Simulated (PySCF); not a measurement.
**Correlation energy of Cl³⁺ (chlorine, charge +3)**

[Ne] 3s2 3p2, high-spin 3P determinant. Calculation: PySCF 2.14, in aug-cc-pV(Q+d)Z (7s6p5d3f2g, 89 functions); no relativity, point nucleus. Frozen: [Ne]; 4 electrons correlated.

```json
{"level": "CCSD", "correlation energy (mhartree)": "-99.66"}
{"level": "(T)", "correlation energy (mhartree)": "-2.43"}
{"level": "CCSD(T)", "correlation energy (mhartree)": "-102.09"}
```

Diagnostics: T1 = 0.0079, D1 = 0.0200, largest double amplitude 0.103.

Q: Is a single reference adequate?

A: Mostly. T1 lies below 0.03, but a double amplitude of this size points to a near-degeneracy that CCSD handles and MP2 describes poorly.
